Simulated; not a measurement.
**Nudged elastic band run: AlClH6O2Si**

The input (input.yaml):

```yaml
crystal:
  periodic: [false, false, false]
  atoms:
    - { symbol: Al, position_ang: [0.144556, -0.261386, 0.136753] }
    - { symbol: Cl, position_ang: [-0.346802, -1.345772, 1.88523] }
    - { symbol: O, position_ang: [1.609619, -0.551755, -0.67779] }
    - { symbol: H, position_ang: [2.288166, -1.090492, -0.25895] }
    - { symbol: O, position_ang: [-1.1039, 0.563753, -0.700764] }
    - { symbol: H, position_ang: [-2.019896, 0.414113, -0.445339] }
    - { symbol: Si, position_ang: [-0.081047, 2.670917, 0.967401] }
    - { symbol: H, position_ang: [0.650908, 3.578321, 1.893973] }
    - { symbol: H, position_ang: [-0.028366, 3.186728, -0.415276] }
    - { symbol: H, position_ang: [-1.44498, 2.425408, 1.486863] }
    - { symbol: H, position_ang: [0.726242, 1.390664, 1.067498] }
basis:
  gaussian: { orbitals: "6-31G*" }
hamiltonian:
  xc: pbe0
  dispersion: d4
neb:
  order_check: false
  images: 7
  f_tol: 0.03
  max_iterations: 46
  final_atoms:
    - { symbol: Al, position_ang: [-0.2155366, 0.47467273, 0.58331838] }
    - { symbol: Cl, position_ang: [-0.24891501, -0.78354324, 2.33284916] }
    - { symbol: O, position_ang: [1.59625263, -0.05210753, -0.04093409] }
    - { symbol: H, position_ang: [1.33103692, -0.5070226, -0.86555931] }
    - { symbol: O, position_ang: [-0.78967478, -0.25735248, -0.88624676] }
    - { symbol: H, position_ang: [-1.71353142, -0.27371927, -1.15137665] }
    - { symbol: Si, position_ang: [-0.3551492, 2.86624493, 1.02210121] }
    - { symbol: H, position_ang: [0.66086321, 3.2983206, 2.02991779] }
    - { symbol: H, position_ang: [-0.13213997, 3.69021551, -0.20575181] }
    - { symbol: H, position_ang: [-1.6934598, 3.25454082, 1.56356008] }
    - { symbol: H, position_ang: [1.954754, -0.72975046, 0.55772099] }
  initial_path:
    images:
      - { positions_ang: [[0.144556, -0.261386, 0.136753], [-0.346802, -1.345772, 1.88523], [1.609619, -0.551755, -0.67779], [2.288166, -1.090492, -0.25895], [-1.1039, 0.563753, -0.700764], [-2.019896, 0.414113, -0.445339], [-0.081047, 2.670917, 0.967401], [0.650908, 3.578321, 1.893973], [-0.028366, 3.186728, -0.415276], [-1.44498, 2.425408, 1.486863], [0.726242, 1.390664, 1.067498]] }
      - { positions_ang: [[0.11450543, -0.19464445, 0.09920144], [-0.26274067, -1.01652016, 2.05544299], [1.60158854, -0.40247607, -0.72885858], [2.19033346, -1.04256956, -0.45552283], [-1.20410105, 0.42018848, -0.75670336], [-2.01532157, 0.0933341, -0.51753899], [-0.03951182, 2.62310842, 0.93719043], [0.64876946, 3.31200707, 1.96940139], [0.20804408, 3.2111798, -0.32218875], [-1.4013014, 2.57454306, 1.3319076], [0.55423554, 1.40234832, 1.32726766]] }
      - { positions_ang: [[0.08445487, -0.1279029, 0.06164989], [-0.17867934, -0.68726831, 2.22565597], [1.59355809, -0.25319714, -0.77992716], [2.09250093, -0.99464712, -0.65209566], [-1.30430211, 0.27662397, -0.81264272], [-2.01074714, -0.22744481, -0.58973898], [0.00202336, 2.57529983, 0.90697986], [0.64663091, 3.04569313, 2.04482978], [0.44445416, 3.23563161, -0.2291015], [-1.35762281, 2.72367811, 1.17695221], [0.38222908, 1.41403264, 1.58703732]] }
      - { positions_ang: [[0.0544043, -0.06116135, 0.02409833], [-0.09461802, -0.35801647, 2.39586896], [1.58552763, -0.10391821, -0.83099573], [1.99466839, -0.94672468, -0.8486685], [-1.40450316, 0.13305945, -0.86858208], [-2.00617271, -0.54822371, -0.66193898], [0.04355854, 2.52749125, 0.87676929], [0.64449237, 2.7793792, 2.12025817], [0.68086424, 3.26008341, -0.13601425], [-1.31394421, 2.87281317, 1.02199681], [0.21022263, 1.42571696, 1.84680697]] }
      - { positions_ang: [[0.02435373, 0.00558019, -0.01345322], [-0.01055669, -0.02876462, 2.56608195], [1.57749717, 0.04536072, -0.88206431], [1.89683585, -0.89880224, -1.04524133], [-1.50470422, -0.01050507, -0.92452144], [-2.00159828, -0.86900262, -0.73413897], [0.08509372, 2.47968267, 0.84655872], [0.64235383, 2.51306526, 2.19568656], [0.91727432, 3.28453521, -0.04292701], [-1.27026561, 3.02194823, 0.86704142], [0.03821617, 1.43740128, 2.10657663]] }
      - { positions_ang: [[-0.03561885, 0.12285333, 0.13573968], [-0.07014627, -0.21745928, 2.50777375], [1.58218604, 0.02099365, -0.67178176], [1.75538612, -0.80085733, -1.00032082], [-1.32594686, -0.07221692, -0.91495277], [-1.92958156, -0.72018178, -0.83844839], [-0.02496701, 2.57632323, 0.89044434], [0.64698117, 2.7093791, 2.15424437], [0.65492075, 3.38595529, -0.08363321], [-1.37606416, 3.08009638, 1.04117108], [0.51735063, 0.89561334, 1.71936272]] }
      - { positions_ang: [[-0.09559143, 0.24012646, 0.28493258], [-0.12973585, -0.40615393, 2.44946555], [1.5868749, -0.00337341, -0.4614992], [1.61393639, -0.70291242, -0.95540032], [-1.1471895, -0.13392877, -0.9053841], [-1.85756485, -0.57136094, -0.94275781], [-0.13502774, 2.6729638, 0.93432997], [0.65160852, 2.90569293, 2.11280217], [0.39256718, 3.48737536, -0.12433941], [-1.48186271, 3.13824453, 1.21530075], [0.99648509, 0.35382541, 1.33214881]] }
      - { positions_ang: [[-0.15556401, 0.35739959, 0.43412548], [-0.18932543, -0.59484858, 2.39115735], [1.59156377, -0.02774047, -0.25121665], [1.47248665, -0.60496751, -0.91047981], [-0.96843214, -0.19564063, -0.89581543], [-1.78554813, -0.42254011, -1.04706723], [-0.24508847, 2.76960436, 0.97821559], [0.65623587, 3.10200676, 2.07135998], [0.13021361, 3.58879543, -0.16504561], [-1.58766125, 3.19639267, 1.38943041], [1.47561954, -0.18796253, 0.9449349]] }
      - { positions_ang: [[-0.2155366, 0.47467273, 0.58331838], [-0.24891501, -0.78354324, 2.33284916], [1.59625263, -0.05210753, -0.04093409], [1.33103692, -0.5070226, -0.86555931], [-0.78967478, -0.25735248, -0.88624676], [-1.71353142, -0.27371927, -1.15137665], [-0.3551492, 2.86624493, 1.02210121], [0.66086321, 3.2983206, 2.02991779], [-0.13213997, 3.69021551, -0.20575181], [-1.6934598, 3.25454082, 1.56356008], [1.954754, -0.72975046, 0.55772099]] }
```

Launched with:

```bash
$ dft run input.yaml --threads 2 --pin off --max-ram 3072MiB --backend cpu --events-out ev --progress --plain --runs-dir out
```

Output, in part (warnings, iteration lines):

```
NEB end point (image 0): max|allowed force component| = 2.679e-2 eV/Å (the criterion of neb.relax_end_points is 1.000e-2)
WARN: NEB end point (image 8): max|allowed force component| = 3.541e-2 eV/Å (the criterion of neb.relax_end_points is 1.000e-2). That is over neb.f_tol: it is no minimum, so the barrier can be far off. Relax it first
NEB iter   1: max|band force component| = 8.957e0 eV/Å  barrier→ = 5.4598 eV  barrier← = 5.3240 eV  Δτ_max = 0.2000 Å  (233 SCF iters)
NEB iter   2: max|band force component| = 2.516e0 eV/Å  barrier→ = 3.4816 eV  barrier← = 3.3458 eV  Δτ_max = 0.2000 Å  (202 SCF iters)
NEB iter   3: max|band force component| = 1.700e0 eV/Å  barrier→ = 2.8167 eV  barrier← = 2.6808 eV  Δτ_max = 0.2000 Å  (201 SCF iters)
NEB iter   4: max|band force component| = 1.349e0 eV/Å  barrier→ = 2.2967 eV  barrier← = 2.1608 eV  Δτ_max = 0.1881 Å  (199 SCF iters)
NEB iter   5: max|band force component| = 1.345e0 eV/Å  barrier→ = 2.2458 eV  barrier← = 2.1100 eV  Δτ_max = 0.0948 Å  (197 SCF iters)
NEB iter   6: max|band force component| = 1.085e0 eV/Å  barrier→ = 2.2020 eV  barrier← = 2.0661 eV  Δτ_max = 0.0960 Å  (198 SCF iters)
NEB iter   7: max|band force component| = 8.269e-1 eV/Å  barrier→ = 2.1349 eV  barrier← = 1.9990 eV  Δτ_max = 0.0950 Å  (194 SCF iters)
NEB iter   8: max|band force component| = 1.432e0 eV/Å  barrier→ = 1.9681 eV  barrier← = 1.8322 eV  Δτ_max = 0.0949 Å  (197 SCF iters)
NEB iter   9: max|band force component| = 1.507e0 eV/Å  barrier→ = 1.9293 eV  barrier← = 1.7934 eV  Δτ_max = 0.1892 Å  (198 SCF iters)
NEB iter  10: max|band force component| = 1.862e0 eV/Å  barrier→ = 2.0177 eV  barrier← = 1.8819 eV  Δτ_max = 0.2000 Å  (195 SCF iters)
NEB iter  11: max|band force component| = 1.453e0 eV/Å  barrier→ = 2.0931 eV  barrier← = 1.9572 eV  Δτ_max = 0.2000 Å  (199 SCF iters)
NEB iter  12: max|band force component| = 1.681e0 eV/Å  barrier→ = 2.1890 eV  barrier← = 2.0531 eV  Δτ_max = 0.2000 Å  (198 SCF iters)
NEB iter  13: max|band force component| = 2.713e0 eV/Å  barrier→ = 2.0986 eV  barrier← = 1.9628 eV  Δτ_max = 0.1999 Å  (194 SCF iters)
NEB iter  14: max|band force component| = 2.215e0 eV/Å  barrier→ = 1.9911 eV  barrier← = 1.8552 eV  Δτ_max = 0.1979 Å  (196 SCF iters)
NEB iter  15: max|band force component| = 2.360e0 eV/Å  barrier→ = 2.1622 eV  barrier← = 2.0264 eV  Δτ_max = 0.2000 Å  (203 SCF iters)
NEB iter  16: max|band force component| = 2.112e0 eV/Å  barrier→ = 1.9347 eV  barrier← = 1.7989 eV  Δτ_max = 0.1953 Å  (194 SCF iters)
NEB iter  17: max|band force component| = 1.762e0 eV/Å  barrier→ = 1.9189 eV  barrier← = 1.7830 eV  Δτ_max = 0.0513 Å  (200 SCF iters)
NEB iter  18: max|band force component| = 1.827e0 eV/Å  barrier→ = 1.9076 eV  barrier← = 1.7717 eV  Δτ_max = 0.0964 Å  (200 SCF iters)
NEB iter  19: max|band force component| = 1.822e0 eV/Å  barrier→ = 1.9153 eV  barrier← = 1.7795 eV  Δτ_max = 0.0765 Å  (201 SCF iters)
NEB iter  20: max|band force component| = 1.975e0 eV/Å  barrier→ = 1.9582 eV  barrier← = 1.8223 eV  Δτ_max = 0.1079 Å  (202 SCF iters)
NEB iter  21: max|band force component| = 2.409e0 eV/Å  barrier→ = 2.0673 eV  barrier← = 1.9314 eV  Δτ_max = 0.1024 Å  (199 SCF iters)
NEB iter  22: max|band force component| = 2.193e0 eV/Å  barrier→ = 2.0450 eV  barrier← = 1.9091 eV  Δτ_max = 0.0293 Å  (200 SCF iters)
NEB iter  23: max|band force component| = 2.145e0 eV/Å  barrier→ = 2.0341 eV  barrier← = 1.8983 eV  Δτ_max = 0.1980 Å  (206 SCF iters)
NEB iter  24: max|band force component| = 2.530e0 eV/Å  barrier→ = 2.1008 eV  barrier← = 1.9650 eV  Δτ_max = 0.1769 Å  (198 SCF iters)
NEB iter  25: max|band force component| = 2.165e0 eV/Å  barrier→ = 2.0286 eV  barrier← = 1.8928 eV  Δτ_max = 0.0123 Å  (198 SCF iters)
NEB iter  26: max|band force component| = 2.177e0 eV/Å  barrier→ = 2.0253 eV  barrier← = 1.8895 eV  Δτ_max = 0.0342 Å  (164 SCF iters)
NEB iter  27: max|band force component| = 2.185e0 eV/Å  barrier→ = 2.0330 eV  barrier← = 1.8971 eV  Δτ_max = 0.0333 Å  (202 SCF iters)
NEB iter  28: max|band force component| = 2.195e0 eV/Å  barrier→ = 2.0288 eV  barrier← = 1.8929 eV  Δτ_max = 0.0282 Å  (189 SCF iters)
NEB iter  29: max|band force component| = 2.217e0 eV/Å  barrier→ = 2.0356 eV  barrier← = 1.8998 eV  Δτ_max = 0.0348 Å  (185 SCF iters)
NEB iter  30: max|band force component| = 2.213e0 eV/Å  barrier→ = 2.0336 eV  barrier← = 1.8977 eV  Δτ_max = 0.0342 Å  (187 SCF iters)
NEB iter  31: max|band force component| = 2.221e0 eV/Å  barrier→ = 2.0367 eV  barrier← = 1.9009 eV  Δτ_max = 0.2000 Å  (167 SCF iters)
NEB iter  32: max|band force component| = 1.731e0 eV/Å  barrier→ = 2.0977 eV  barrier← = 1.9619 eV  Δτ_max = 0.2000 Å  (197 SCF iters)
NEB iter  33: max|band force component| = 2.292e0 eV/Å  barrier→ = 1.9783 eV  barrier← = 1.8424 eV  Δτ_max = 0.2000 Å  (197 SCF iters)
NEB iter  34: max|band force component| = 1.707e0 eV/Å  barrier→ = 1.9786 eV  barrier← = 1.8427 eV  Δτ_max = 0.2000 Å  (198 SCF iters)
NEB iter  35: max|band force component| = 2.197e0 eV/Å  barrier→ = 2.0420 eV  barrier← = 1.9062 eV  Δτ_max = 0.2000 Å  (191 SCF iters)
NEB iter  36: max|band force component| = 2.521e0 eV/Å  barrier→ = 2.0225 eV  barrier← = 1.8867 eV  Δτ_max = 0.1963 Å  (197 SCF iters)
NEB iter  37: max|band force component| = 2.641e0 eV/Å  barrier→ = 1.9002 eV  barrier← = 1.7644 eV  Δτ_max = 0.1995 Å  (196 SCF iters)
NEB iter  38: max|band force component| = 1.506e0 eV/Å  barrier→ = 1.8227 eV  barrier← = 1.6869 eV  Δτ_max = 0.2000 Å  (195 SCF iters)
NEB iter  39: max|band force component| = 1.757e0 eV/Å  barrier→ = 1.7893 eV  barrier← = 1.6535 eV  Δτ_max = 0.2000 Å  (195 SCF iters)
NEB iter  40: max|band force component| = 2.335e0 eV/Å  barrier→ = 1.8104 eV  barrier← = 1.6746 eV  Δτ_max = 0.2000 Å  (195 SCF iters)
NEB iter  41: max|band force component| = 1.476e0 eV/Å  barrier→ = 1.7909 eV  barrier← = 1.6551 eV  Δτ_max = 0.2000 Å  (196 SCF iters)
NEB iter  42: max|band force component| = 1.360e0 eV/Å  barrier→ = 1.7812 eV  barrier← = 1.6454 eV  Δτ_max = 0.2000 Å  (195 SCF iters)
NEB iter  43: max|band force component| = 1.593e0 eV/Å  barrier→ = 1.7651 eV  barrier← = 1.6293 eV  Δτ_max = 0.1984 Å  (184 SCF iters)
NEB iter  44: max|band force component| = 1.368e0 eV/Å  barrier→ = 1.7456 eV  barrier← = 1.6098 eV  Δτ_max = 0.1010 Å  (191 SCF iters)
NEB iter  45: max|band force component| = 2.352e0 eV/Å  barrier→ = 1.7852 eV  barrier← = 1.6493 eV  Δτ_max = 0.2000 Å  (182 SCF iters)
NEB iter  46: max|band force component| = 1.487e0 eV/Å  barrier→ = 1.7789 eV  barrier← = 1.6431 eV  Δτ_max = 0.1995 Å  (199 SCF iters)
Error: NEB band did not converge after 46 iterations: max|band force component| = 1.49e0 eV/Å (threshold 3.0e-2); raise `neb.max_iterations` in a new run, which can start from the last band evaluated (`neb.initial_path`, with `crystal.atoms` and `neb.final_atoms` set to its first and last images), …
```

It did not converge within its limit. The band didn't meet its force threshold, so its energies are provisional: the largest band force was still 1.49 eV/Å, and over the last iterations the top moved between 1.75 and 1.79 eV. Neighbouring images lie up to 2.1 Å apart, so the band is torn or far too coarse. The orbitals stay closed-shell, which can raise the energy where a bond breaks towards radicals; this wasn't checked here.

Final band (atoms are numbered from 1 in the order of the input):

```json
{"image": "0", "path coordinate (Å)": "0.00", "energy (eV)": "0.00", "Si7–H11 (Å)": "1.52", "Al1–Si7 (Å)": "3.06", "O3–H11 (Å)": "2.76"}
{"image": "1", "path coordinate (Å)": "1.21", "energy (eV)": "0.06", "Si7–H11 (Å)": "1.52", "Al1–Si7 (Å)": "3.01", "O3–H11 (Å)": "2.64"}
{"image": "2", "path coordinate (Å)": "2.41", "energy (eV)": "0.07", "Si7–H11 (Å)": "1.51", "Al1–Si7 (Å)": "3.18", "O3–H11 (Å)": "2.82"}
{"image": "3", "path coordinate (Å)": "3.61", "energy (eV)": "1.53", "Si7–H11 (Å)": "1.73", "Al1–Si7 (Å)": "2.79", "O3–H11 (Å)": "3.14"}
{"image": "4", "path coordinate (Å)": "4.81", "energy (eV)": "1.78", "Si7–H11 (Å)": "2.77", "Al1–Si7 (Å)": "2.50", "O3–H11 (Å)": "3.77"}
{"image": "5", "path coordinate (Å)": "6.40", "energy (eV)": "1.13", "Si7–H11 (Å)": "1.58", "Al1–Si7 (Å)": "3.13", "O3–H11 (Å)": "3.29"}
{"image": "6", "path coordinate (Å)": "8.49", "energy (eV)": "1.62", "Si7–H11 (Å)": "3.26", "Al1–Si7 (Å)": "2.44", "O3–H11 (Å)": "4.28"}
{"image": "7", "path coordinate (Å)": "10.60", "energy (eV)": "1.54", "Si7–H11 (Å)": "3.97", "Al1–Si7 (Å)": "2.45", "O3–H11 (Å)": "2.46"}
{"image": "8", "path coordinate (Å)": "12.72", "energy (eV)": "0.14", "Si7–H11 (Å)": "4.30", "Al1–Si7 (Å)": "2.44", "O3–H11 (Å)": "0.97"}
```

Run time: 15 min on 2 threads of Arm Neoverse V2, on a shared host, peak memory 0.24 GiB.
